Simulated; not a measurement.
Relaxation of [GeH5O4]+ (intended: SMILES [OH][Ge]([OH])([OH])[OH2+]; all coordinates scaled by 1.25). Method: PBE/def2-TZVP, restricted as run.

Input:
```yaml
crystal:
  periodic: [false, false, false]
  atoms:
    - { symbol: O, position_ang: [0.3714, -0.3837, 2.2451] }
    - { symbol: Ge, position_ang: [0.6421, -0.1776, 0.19] }
    - { symbol: O, position_ang: [0.748, -1.8849, -1.0047] }
    - { symbol: O, position_ang: [1.5514, 1.5809, -0.4751] }
    - { symbol: O, position_ang: [-1.8688, 0.4266, -0.4469] }
    - { symbol: H, position_ang: [0.1144, -1.4496, 2.7408] }
    - { symbol: H, position_ang: [1.3227, -1.8802, -2.0597] }
    - { symbol: H, position_ang: [1.9892, 2.377, 0.3134] }
    - { symbol: H, position_ang: [-2.4266, 1.4431, -0.1032] }
    - { symbol: H, position_ang: [-2.4438, -0.0516, -1.3996] }
basis:
  gaussian: { orbitals: def2-TZVP }
hamiltonian:
  xc: pbe
total_charge: 1
magnetization:
  spin_polarized: false
relax:
  f_tol: 0.004
  max_steps: 150
  escape_saddle: false
```

Output:

```
[...]
integrals: 0.13 GiB planned
1182 factors; their error is unknown
mean field: 0.83 GiB planned
mean field -64769.72406060 eV, -2380.2434567314 hartree, gradient 1.5e-5 eV, S^2 0.000000; 0 other end points of the search recorded, 0 dependent functions left out
the calculation of the forces begins
reference -64769.72409477 eV, -2380.2434579868 hartree; 34, 34 occupied and 168, 168 virtual orbitals, 1182 factors
relax step   8: F+E_penalty+E_count = -64769.72406060 eV  Δ(F+E_penalty+E_count) = -3.621e-2 eV  max|allowed force component| = 1.489e-1 eV/Å  Δτ_max = 0.0509 Å  (31 SCF iters, accepted)
these checks for a lower state are left out or cut short: starts, cluster_reference, orbital_swaps, neighbouring_geometries, increment
integrals: 0.13 GiB planned
1182 factors; their error is unknown
mean field: 0.83 GiB planned
mean field -64769.73507008 eV, -2380.2438613223 hartree, gradient 1.4e-5 eV, S^2 0.000000; 0 other end points of the search recorded, 0 dependent functions left out
the calculation of the forces begins
reference -64769.73510410 eV, -2380.2438625725 hartree; 34, 34 occupied and 168, 168 virtual orbitals, 1182 factors
relax step   9: F+E_penalty+E_count = -64769.73507008 eV  Δ(F+E_penalty+E_count) = -1.101e-2 eV  max|allowed force component| = 7.954e-2 eV/Å  Δτ_max = 0.0718 Å  (32 SCF iters, accepted)
these checks for a lower state are left out or cut short: starts, cluster_reference, orbital_swaps, neighbouring_geometries, increment
integrals: 0.13 GiB planned
1182 factors; their error is unknown
mean field: 0.83 GiB planned
mean field evaluation 96: about -64769.7590 eV, gradient 3.5e-2 eV
mean field -64769.73791589 eV, -2380.2439659036 hartree, gradient 1.0e-5 eV, S^2 0.000000; 0 other end points of the search recorded, 0 dependent functions left out
the calculation of the forces begins
reference -64769.73794985 eV, -2380.2439671518 hartree; 34, 34 occupied and 168, 168 virtual orbitals, 1182 factors
relax step  10: F+E_penalty+E_count = -64769.73791589 eV  Δ(F+E_penalty+E_count) = -2.846e-3 eV  max|allowed force component| = 1.016e-1 eV/Å  Δτ_max = 0.0360 Å  (32 SCF iters, accepted)
these checks for a lower state are left out or cut short: starts, cluster_reference, orbital_swaps, neighbouring_geometries, increment
integrals: 0.13 GiB planned
1182 factors; their error is unknown
mean field: 0.84 GiB planned
mean field -64769.73845117 eV, -2380.2439855751 hartree, gradient 1.4e-5 eV, S^2 0.000000; 0 other end points of the search recorded, 0 dependent functions left out
the calculation of the forces begins
reference -64769.73848505 eV, -2380.2439868199 hartree; 34, 34 occupied and 168, 168 virtual orbitals, 1182 factors
relax step  11: F+E_penalty+E_count = -64769.73845117 eV  Δ(F+E_penalty+E_count) = -5.353e-4 eV  max|allowed force component| = 1.048e-1 eV/Å  Δτ_max = 0.0961 Å  (33 SCF iters, accepted)
these checks for a lower state are left out or cut short: starts, cluster_reference, orbital_swaps, neighbouring_geometries, increment
integrals: 0.13 GiB planned
1182 factors; their error is unknown
mean field: 0.84 GiB planned
mean field -64769.73955154 eV, -2380.2440260129 hartree, gradient 2.2e-5 eV, S^2 0.000000; 0 other end points of the search recorded, 0 dependent functions left out
the calculation of the forces begins
reference -64769.73958542 eV, -2380.2440272577 hartree; 34, 34 occupied and 168, 168 virtual orbitals, 1182 factors
relax step  12: F+E_penalty+E_count = -64769.73955154 eV  Δ(F+E_penalty+E_count) = -1.100e-3 eV  max|allowed force component| = 2.487e-2 eV/Å  Δτ_max = 0.0321 Å  (32 SCF iters, accepted)
these checks for a lower state are left out or cut short: starts, cluster_reference, orbital_swaps, neighbouring_geometries, increment
integrals: 0.13 GiB planned
1182 factors; their error is unknown
mean field: 0.84 GiB planned
mean field -64769.73954491 eV, -2380.2440257692 hartree, gradient 2.1e-5 eV, S^2 0.000000; 0 other end points of the search recorded, 0 dependent functions left out
the calculation of the forces begins
reference -64769.73957879 eV, -2380.2440270141 hartree; 34, 34 occupied and 168, 168 virtual orbitals, 1182 factors
relax step  13: F+E_penalty+E_count = -64769.73954491 eV  Δ(F+E_penalty+E_count) = +6.630e-6 eV  max|allowed force component| = 2.454e-2 eV/Å  Δτ_max = 0.0084 Å  (32 SCF iters, rejected (line search))
these checks for a lower state are left out or cut short: starts, cluster_reference, orbital_swaps, neighbouring_geometries, increment
integrals: 0.13 GiB planned
1182 factors; their error is unknown
mean field: 0.84 GiB planned
mean field evaluation 128: about -64769.7396 eV, gradient 2.1e-5 eV
mean field -64769.73960010 eV, -2380.2440277973 hartree, gradient 2.1e-5 eV, S^2 0.000000; 0 other end points of the search recorded, 0 dependent functions left out
the calculation of the forces begins
reference -64769.73963397 eV, -2380.2440290421 hartree; 34, 34 occupied and 168, 168 virtual orbitals, 1182 factors
relax step  14: F+E_penalty+E_count = -64769.73960010 eV  Δ(F+E_penalty+E_count) = -4.856e-5 eV  max|allowed force component| = 4.426e-3 eV/Å  Δτ_max = 0.0041 Å  (33 SCF iters, accepted)
these checks for a lower state are left out or cut short: starts, cluster_reference, orbital_swaps, neighbouring_geometries, increment
integrals: 0.13 GiB planned
1182 factors; their error is unknown
mean field: 0.84 GiB planned
mean field -64769.73960009 eV, -2380.2440277971 hartree, gradient 2.1e-5 eV, S^2 0.000000; 0 other end points of the search recorded, 0 dependent functions left out
the calculation of the forces begins
reference -64769.73963397 eV, -2380.2440290420 hartree; 34, 34 occupied and 168, 168 virtual orbitals, 1182 factors
relax step  15: F+E_penalty+E_count = -64769.73960009 eV  Δ(F+E_penalty+E_count) = +4.176e-9 eV  max|allowed force component| = 5.768e-3 eV/Å  Δτ_max = 0.0008 Å  (34 SCF iters, rejected (line search))
these checks for a lower state are left out or cut short: starts, cluster_reference, orbital_swaps, neighbouring_geometries, increment
integrals: 0.13 GiB planned
1182 factors; their error is unknown
mean field: 0.84 GiB planned
mean field -64769.73960218 eV, -2380.2440278737 hartree, gradient 2.1e-5 eV, S^2 0.000000; 0 other end points of the search recorded, 0 dependent functions left out
the calculation of the forces begins
reference -64769.73963605 eV, -2380.2440291186 hartree; 34, 34 occupied and 168, 168 virtual orbitals, 1182 factors
relax step  16: F+E_penalty+E_count = -64769.73960218 eV  Δ(F+E_penalty+E_count) = -2.079e-6 eV  max|allowed force component| = 1.215e-3 eV/Å  Δτ_max = 0.0004 Å  (34 SCF iters, accepted)
these checks for a lower state are left out or cut short: starts, cluster_reference, orbital_swaps, neighbouring_geometries, increment
integrals: 0.13 GiB planned
1182 factors; their error is unknown
mean field: 0.83 GiB planned
mean field -64769.73961055 eV, -2380.2440281812 hartree, gradient 2.1e-5 eV, S^2 0.000000; 0 other end points of the search recorded, 0 dependent functions left out
the calculation of the forces begins
reference -64769.73964442 eV, -2380.2440294262 hartree; 34, 34 occupied and 168, 168 virtual orbitals, 1182 factors
relax step  17: F+E_penalty+E_count = -64769.73961055 eV  Δ(F+E_penalty+E_count) = -8.368e-6 eV  max|allowed force component| = 2.546e-3 eV/Å  Δτ_max = 0.0054 Å  (33 SCF iters, accepted)
integrals: 0.13 GiB planned
1182 factors; their error is unknown
mean field: 0.83 GiB planned
mean field evaluation 160: about -64767.7210 eV, gradient 3.5e1 eV
mean field -64769.73961055 eV, -2380.2440281812 hartree, gradient 2.1e-5 eV, S^2 0.000000; 1 other end points of the search recorded, 0 dependent functions left out
the calculation of the forces begins
reference -64769.73964442 eV, -2380.2440294262 hartree; 34, 34 occupied and 168, 168 virtual orbitals, 1182 factors
Total energy: -64769.73964442 eV, -2380.2440294262 hartree
Atom 0 at     0.348889    -0.297455     1.863407 Å, force    -0.000075     0.000344    -0.000439 eV/Å
Atom 1 at     0.381775    -0.096180     0.136965 Å, force    -0.000699     0.002546     0.000105 eV/Å
Atom 2 at     0.389779    -1.485075    -0.922373 Å, force     0.001860    -0.001430    -0.001139 eV/Å
Atom 3 at     1.131350     1.384045    -0.393829 Å, force     0.000078    -0.000620     0.000633 eV/Å
Atom 4 at    -1.533950     0.300120    -0.286057 Å, force     0.001394    -0.001868    -0.000785 eV/Å
Atom 5 at     0.198479    -1.214463     2.166755 Å, force    -0.000019    -0.000899     0.000395 eV/Å
Atom 6 at     1.156330    -1.533293    -1.526226 Å, force    -0.001704     0.000230     0.000950 eV/Å
Atom 7 at     1.652533     1.833534     0.300897 Å, force    -0.000232     0.000106    -0.000377 eV/Å
Atom 8 at    -1.856564     1.223602    -0.230202 Å, force    -0.000092     0.001896     0.000726 eV/Å
Atom 9 at    -1.868620    -0.114834    -1.109239 Å, force    -0.000511    -0.000304    -0.000068 eV/Å
Dipole moment:    -0.443996     0.134681    -0.258283 e Å
```

Vibrations at the relaxed geometry, end of the output:

```
Atom 1 at     0.381775    -0.096180     0.136965 Å, force    -0.000858     0.002596    -0.000023 eV/Å
Atom 2 at     0.389779    -1.485075    -0.922373 Å, force     0.001864    -0.001509    -0.001153 eV/Å
Atom 3 at     1.131350     1.384045    -0.393829 Å, force     0.000121    -0.000543     0.000734 eV/Å
Atom 4 at    -1.533950     0.300120    -0.286057 Å, force     0.001416    -0.001939    -0.000684 eV/Å
Atom 5 at     0.198479    -1.214463     2.166755 Å, force    -0.000047    -0.000912     0.000390 eV/Å
Atom 6 at     1.156330    -1.533293    -1.526226 Å, force    -0.001692     0.000222     0.000943 eV/Å
Atom 7 at     1.652533     1.833534     0.300897 Å, force    -0.000217     0.000077    -0.000357 eV/Å
Atom 8 at    -1.856564     1.223602    -0.230202 Å, force    -0.000045     0.001908     0.000677 eV/Å
Atom 9 at    -1.868621    -0.114834    -1.109239 Å, force    -0.000535    -0.000319    -0.000070 eV/Å
Dipole moment:    -0.443996     0.134683    -0.258284 e Å
Vibrations: 69.62 125.97 186.33 202.77 211.35 221.58 263.83 295.56 323.90 412.63 445.67 691.86 713.65 775.92 782.64 899.14 921.42 930.15 1573.05 3587.84 3666.57 3671.66 3679.74 3681.02 cm⁻¹, zero-point energy 1.756476 eV
```

Outcome: the intended bonds are there; minimum. Bonds are judged by distance (1.2 times the sum of covalent radii, 1.32 for bridging hydrogen, 1.5 where pieces are held stiffly; atoms across a flat four-ring of two O, N, S or halogen bridges, and doubly bridged s-block atoms, are not joined).
